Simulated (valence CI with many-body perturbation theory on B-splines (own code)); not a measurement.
E1 transitions of At52+

Method: relativistic CI+MBPT: five valence electrons over a frozen Dirac-Fock core [Ar] 3d10, radial functions for each j: 9 s, 9 p, 8 d, 6 f, 3 g, 1 h, with the one-electron correlation potential Σ1, the two-electron term Σ2, the three-electron term Σ3, Breit, model QED; selected CI, second order for the rest (own B-spline code, finite nucleus).

The last digits are not significant, and no measured levels were compared; by estimate large intervals hold to a few tenths of a per cent, small ones and those within an open d or f shell to about a per cent. Among the levels kept, up to 340 cm⁻¹ of a level comes from second order outside the variational space, and about a tenth of that is noise between levels of different J, which matters for small intervals.

Lines 1 to 50 of 207 in falling wavelength, among levels below 44.980 Ry, chosen from the strongest by gf and those to the six lowest levels. Wavelengths and rates use the calculated energies. Electric multipoles are in the length gauge, E1 and E2 with the static RPA response of the core. Weak lines are less certain than strong ones. Lines between different terms over intervals too small for the method are left out, as are lines whose strength nearly cancels. The highest levels of a list are the least certain.

Levels are named by their leading jj configuration (3d3/2^4 stands for four electrons in 3d with j = 3/2), which in mixed levels can hold well under half, so a name can repeat and another be missing. Letters in brackets count levels of one name in rising energy.

| λ vac (nm) | Upper | Lower | A (s⁻¹) | S (a.u.) with core polarisation | S without |
| --- | --- | --- | --- | --- | --- |
| 202.1 | (4s^2 4p1/2 4p3/2^2) J=5/2 | (4s^2 4p1/2^2 4d3/2) J=3/2 | 1.41e+04 | 3.45e-04 | 3.65e-04 |
| 85.13 | (4s^2 4p1/2 4p3/2^2) J=1/2 | (4s^2 4p1/2^2 4d3/2) J=3/2 | 2.72e+03 | 1.66e-06 | 1.69e-06 |
| 27.96 | (4s^2 4p1/2^2 4d5/2) J=5/2 | (4s^2 4p1/2 4p3/2^2) J=5/2 | 6.70e+06 | 4.34e-04 | 4.60e-04 |
| 24.35 | (4s^2 4p1/2^2 4d5/2) J=5/2 | (4s^2 4p1/2 4p3/2^2) J=3/2 | 6.09e+06 | 2.60e-04 | 2.76e-04 |
| 12.52 | (4s 4p1/2^2 4p3/2 4d3/2) J=3/2 [a] | (4s^2 4p1/2 4p3/2 4d3/2) J=1/2 [b] | 1.66e+09 | 6.43e-03 | 6.81e-03 |
| 12.48 | (4s 4p1/2^2 4p3/2 4d3/2) J=5/2 [a] | (4s^2 4p1/2 4p3/2 4d3/2) J=3/2 [b] | 4.31e+09 | 2.48e-02 | 2.62e-02 |
| 11.47 | (4s 4p1/2^2 4p3/2 4d3/2) J=7/2 | (4s^2 4p1/2 4p3/2 4d3/2) J=5/2 [b] | 1.09e+10 | 6.50e-02 | 6.88e-02 |
| 10.73 | (4s 4p1/2^2 4p3/2 4d3/2) J=3/2 [b] | (4s^2 4p1/2 4p3/2 4d3/2) J=1/2 [b] | 4.06e+09 | 9.91e-03 | 1.05e-02 |
| 10.63 | (4s 4p1/2^2 4p3/2 4d3/2) J=3/2 [b] | (4s^2 4p1/2 4p3/2 4d3/2) J=3/2 [b] | 1.01e+10 | 2.38e-02 | 2.52e-02 |
| 10.54 | (4s 4p1/2^2 4p3/2 4d5/2) J=9/2 | (4s^2 4p1/2 4p3/2 4d5/2) J=9/2 | 1.26e+10 | 7.27e-02 | 7.69e-02 |
| 10.43 | (4s 4p1/2^2 4p3/2 4d3/2) J=3/2 [b] | (4s^2 4p1/2 4p3/2 4d3/2) J=5/2 [b] | 2.09e+09 | 4.68e-03 | 4.95e-03 |
| 10.41 | (4s 4p1/2^2 4p3/2 4d5/2) J=7/2 [a] | (4s^2 4p1/2 4p3/2 4d5/2) J=7/2 [b] | 7.85e+09 | 3.50e-02 | 3.70e-02 |
| 10.41 | (4s 4p1/2 4p3/2^3) J=3/2 [a] | (4s^2 4p3/2^3) J=3/2 | 2.19e+09 | 4.88e-03 | 5.17e-03 |
| 10.38 | (4s 4p1/2^2 4p3/2 4d3/2) J=5/2 [a] | (4s^2 4p1/2 4p3/2 4d3/2) J=7/2 | 3.57e+09 | 1.18e-02 | 1.25e-02 |
| 10.33 | (4s 4p1/2^2 4p3/2 4d5/2) J=7/2 [a] | (4s^2 4p1/2 4p3/2 4d5/2) J=5/2 [b] | 1.14e+10 | 4.98e-02 | 5.26e-02 |
| 10.18 | (4s 4p1/2^2 4p3/2^2) J=5/2 | (4s^2 4p1/2 4p3/2^2) J=5/2 | 1.43e+10 | 4.47e-02 | 4.73e-02 |
| 10.02 | (4s 4p1/2^2 4p3/2 4d3/2) J=1/2 [b] | (4s^2 4p1/2 4p3/2 4d3/2) J=1/2 [b] | 1.53e+10 | 1.52e-02 | 1.61e-02 |
| 9.926 | (4s 4p1/2^2 4p3/2 4d3/2) J=1/2 [b] | (4s^2 4p1/2 4p3/2 4d3/2) J=3/2 [b] | 7.33e+09 | 7.08e-03 | 7.48e-03 |
| 9.905 | (4s 4p1/2^2 4p3/2 4d5/2) J=9/2 | (4s^2 4p1/2 4p3/2 4d5/2) J=7/2 [a] | 2.46e+10 | 1.18e-01 | 1.25e-01 |
| 9.892 | (4s 4p1/2^2 4p3/2 4d3/2) J=5/2 [b] | (4s^2 4p1/2 4p3/2 4d3/2) J=3/2 [b] | 2.48e+09 | 7.10e-03 | 7.50e-03 |
| 9.886 | (4s 4p1/2^2 4p3/2 4d3/2) J=5/2 [a] | (4s^2 4p1/2 4p3/2 4d3/2) J=3/2 [a] | 6.01e+09 | 1.72e-02 | 1.82e-02 |
| 9.838 | (4s 4p1/2^2 4p3/2 4d3/2) J=7/2 | (4s^2 4p1/2 4p3/2 4d3/2) J=7/2 | 1.75e+10 | 6.57e-02 | 6.94e-02 |
| 9.832 | (4s 4p1/2^2 4p3/2 4d3/2) J=3/2 [a] | (4s^2 4p1/2 4p3/2 4d3/2) J=1/2 [a] | 3.67e+09 | 6.89e-03 | 7.29e-03 |
| 9.823 | (4s 4p1/2^2 4p3/2 4d3/2) J=3/2 [a] | (4s^2 4p1/2 4p3/2 4d3/2) J=3/2 [a] | 1.44e+10 | 2.70e-02 | 2.85e-02 |
| 9.818 | (4s 4p1/2^2 4p3/2 4d3/2) J=5/2 [a] | (4s^2 4p1/2 4p3/2 4d3/2) J=5/2 [a] | 1.77e+10 | 4.95e-02 | 5.24e-02 |
| 9.813 | (4s 4p1/2^2 4p3/2 4d3/2) J=1/2 [a] | (4s^2 4p1/2 4p3/2 4d3/2) J=1/2 [a] | 2.17e+10 | 2.02e-02 | 2.14e-02 |
| 9.804 | (4s 4p1/2^2 4p3/2 4d3/2) J=1/2 [a] | (4s^2 4p1/2 4p3/2 4d3/2) J=3/2 [a] | 9.21e+09 | 8.57e-03 | 9.06e-03 |
| 9.800 | (4s 4p1/2^2 4p3/2 4d5/2) J=5/2 [a] | (4s^2 4p1/2 4p3/2 4d5/2) J=5/2 [a] | 1.87e+10 | 5.22e-02 | 5.52e-02 |
| 9.756 | (4s 4p1/2^2 4p3/2 4d3/2) J=3/2 [a] | (4s^2 4p1/2 4p3/2 4d3/2) J=5/2 [a] | 1.42e+10 | 2.61e-02 | 2.75e-02 |
| 9.724 | (4s 4p1/2^2 4p3/2 4d5/2) J=7/2 [b] | (4s^2 4p1/2 4p3/2 4d5/2) J=7/2 [b] | 7.09e+09 | 2.58e-02 | 2.72e-02 |
| 9.724 | (4s 4p1/2^2 4p3/2 4d3/2) J=5/2 [b] | (4s^2 4p1/2 4p3/2 4d3/2) J=5/2 [b] | 1.12e+10 | 3.06e-02 | 3.23e-02 |
| 9.703 | (4s 4p1/2^2 4p3/2 4d5/2) J=1/2 | (4s^2 4p1/2 4p3/2 4d5/2) J=1/2 | 4.28e+09 | 3.86e-03 | 4.08e-03 |
| 9.658 | (4s 4p1/2^2 4p3/2^2) J=5/2 | (4s^2 4p1/2 4p3/2^2) J=3/2 | 2.09e+10 | 5.58e-02 | 5.90e-02 |
| 9.654 | (4s 4p1/2^2 4p3/2 4d5/2) J=7/2 [b] | (4s^2 4p1/2 4p3/2 4d5/2) J=5/2 [b] | 1.10e+10 | 3.89e-02 | 4.11e-02 |
| 9.607 | (4s 4p1/2^2 4p3/2 4d5/2) J=5/2 [a] | (4s^2 4p1/2 4p3/2 4d5/2) J=3/2 [a] | 2.41e+10 | 6.33e-02 | 6.69e-02 |
| 9.574 | (4s 4p1/2 4p3/2^3) J=5/2 | (4s^2 4p3/2^3) J=3/2 | 2.39e+10 | 6.22e-02 | 6.58e-02 |
| 9.566 | (4s 4p1/2^2 4p3/2 4d5/2) J=1/2 | (4s^2 4p1/2 4p3/2 4d5/2) J=3/2 [b] | 3.80e+10 | 3.29e-02 | 3.47e-02 |
| 9.463 | (4s 4p1/2^2 4p3/2 4d5/2) J=3/2 [b] | (4s^2 4p1/2 4p3/2 4d5/2) J=1/2 | 2.14e+10 | 3.58e-02 | 3.78e-02 |
| 9.412 | (4s 4p1/2^2 4p3/2^2) J=1/2 | (4s^2 4p1/2 4p3/2^2) J=1/2 | 4.65e+10 | 3.83e-02 | 4.04e-02 |
| 9.333 | (4s 4p1/2^2 4p3/2 4d5/2) J=3/2 [b] | (4s^2 4p1/2 4p3/2 4d5/2) J=3/2 [b] | 2.80e+10 | 4.50e-02 | 4.75e-02 |
| 9.333 | (4s 4p1/2^2 4p3/2 4d3/2) J=7/2 | (4s^2 4p1/2 4p3/2 4d3/2) J=5/2 [a] | 4.05e+09 | 1.30e-02 | 1.38e-02 |
| 9.273 | (4s 4p1/2^2 4p3/2 4d5/2) J=3/2 [a] | (4s^2 4p1/2 4p3/2 4d5/2) J=5/2 [a] | 3.45e+10 | 5.42e-02 | 5.73e-02 |
| 9.272 | (4s 4p1/2^2 4p3/2^2) J=3/2 | (4s^2 4p1/2 4p3/2^2) J=1/2 | 1.48e+07 | 2.33e-05 | 2.42e-05 |
| 9.132 | (4s 4p1/2^2 4p3/2 4d5/2) J=7/2 [a] | (4s^2 4p1/2 4p3/2 4d5/2) J=9/2 | 1.49e+10 | 4.48e-02 | 4.73e-02 |
| 9.099 | (4s 4p1/2^2 4p3/2 4d5/2) J=3/2 [a] | (4s^2 4p1/2 4p3/2 4d5/2) J=3/2 [a] | 1.02e+10 | 1.51e-02 | 1.60e-02 |
| 8.926 | (4s 4p1/2^2 4p3/2 4d5/2) J=5/2 [b] | (4s^2 4p1/2 4p3/2 4d5/2) J=7/2 [b] | 4.72e+10 | 9.93e-02 | 1.05e-01 |
| 8.867 | (4s 4p1/2^2 4p3/2 4d5/2) J=5/2 [b] | (4s^2 4p1/2 4p3/2 4d5/2) J=5/2 [b] | 1.66e+10 | 3.42e-02 | 3.61e-02 |
| 8.722 | (4s 4p1/2^2 4p3/2^2) J=3/2 | (4s^2 4p1/2 4p3/2^2) J=5/2 | 5.57e+10 | 7.30e-02 | 7.71e-02 |
| 8.706 | (4s 4p1/2 4p3/2^3) J=1/2 | (4s^2 4p3/2^3) J=3/2 | 4.36e+10 | 2.84e-02 | 3.00e-02 |
| 8.694 | (4s 4p1/2^2 4p3/2 4d3/2) J=3/2 [b] | (4s^2 4p1/2 4p3/2 4d3/2) J=1/2 [a] | 7.53e+09 | 9.77e-03 | 1.03e-02 |

Time and hardware: the run behind this needed 4 min of wall time on one thread of Arm Neoverse V1. The host was shared, so the time is rough.
